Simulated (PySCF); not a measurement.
Al(Cl)2(OH)(MeCN) (C₂H₄AlCl₂NO), SMILES CC#N.[Cl][Al]([OH])[Cl] (of its parts, which are bonded in the computed structure), neutral, multiplicity 1. Atoms are numbered in the order given.

```xyz
11

Al     0.5317     0.2149    -0.5736
Cl     1.0700     1.9189     0.6001
Cl     1.6687    -1.5436    -0.1422
O     -0.0291     0.4640    -2.1881
H      0.5949     0.7212    -2.8839
C     -3.4482    -0.9074     1.4519
C     -2.2147    -0.5511     0.7848
N     -1.2212    -0.2652     0.2521
H     -3.3684    -1.9317     1.8676
H     -4.2892    -0.8728     0.7312
H     -3.6482    -0.1953     2.2774
```

Geometry optimised at PBE-D3(BJ)/def2-SVP. One conformer was computed; it need not be the lowest.

Computed with PBE/def2-TZVP (PySCF).

Atomic charges (e):

```csv
atom,IAO,meta-Löwdin
Al1,0.98,[?]
Cl2,-0.40,-0.38
Cl3,-0.40,-0.38
O4,-0.82,[?]
H5,0.36,0.34
C6,-0.46,-0.36
C7,0.27,[?]
N8,-0.16,-0.11
H9,0.21,[?]
H10,0.21,[?]
H11,0.21,[?]
```

**Question.** Fill in the missing entries. (Estimate from the structure and the level; the computed values follow.)

**Answer.** 
- Al1, meta-Löwdin: 0.87
- O4, meta-Löwdin: -0.77
- C7, meta-Löwdin: 0.24
- H9, meta-Löwdin: 0.18
- H10, meta-Löwdin: 0.18
- H11, meta-Löwdin: 0.18
